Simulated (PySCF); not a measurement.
**Question.** Write Cartesian coordinates for In(NCMe)Me3, `CC#[N]->[In]([CH3])([CH3])[CH3]` as optimised with PBE0-D3(BJ)/def2-SVP.

**Answer.** 
```
atom  x, y, z in Å
In1    0.0211    0.0401   -1.3087
N2    -0.0147   -0.0195    1.1774
C3    -0.0366   -0.0634    2.3298
C4    -0.0686   -0.1170    3.7773
H5     0.7467    0.4921    4.1931
H6     0.0518   -1.1557    4.1164
H7    -1.0291    0.2710    4.1450
C8     2.1981    0.0723   -1.4641
H9     2.5066    0.1743   -2.5168
H10    2.6388   -0.8573   -1.0728
H11    2.6209    0.9229   -0.9076
C12   -1.0909    1.9107   -1.4756
H13   -1.1490    2.2305   -2.5283
H14   -0.5986    2.7155   -0.9083
H15   -2.1197    1.7962   -1.1015
C16   -1.0416   -1.8505   -1.5541
H17   -2.0416   -1.8047   -1.0962
H18   -0.4838   -2.6823   -1.0970
H19   -1.1724   -2.0819   -2.6233
```

Orientation and origin are arbitrary. Atoms count from 1 in this order. In1 (indium bonded to 3 C and N) has angles from 94.9° to 119.4°. All 3 C–In bonds measure 2.183 Å.

Bonds between heavy atoms (Å): In1–N2 2.487, In1–C8 2.183, In1–C12 2.183, In1–C16 2.183, N2–C3 1.153, C3–C4 1.449.

Level of theory: PBE0-D3(BJ)/def2-SVP geometry optimisation, gas phase, def2 core potentials past Kr (PySCF 2.14.0).

Point group: near C3, missed by 0.16 Å at most; the miss may be what the optimiser left on a soft mode. No PBE0-D3(BJ)/def2-SVP frequencies stand behind this structure, so it isn't proved a minimum.

Timing: the PBE0-D3(BJ)/def2-SVP geometry optimisation behind this (19 atoms in its input) needed 4.8 min on one thread of Arm Neoverse V2, with a peak memory of 0.77 GiB. The host was shared, so the time is rough.
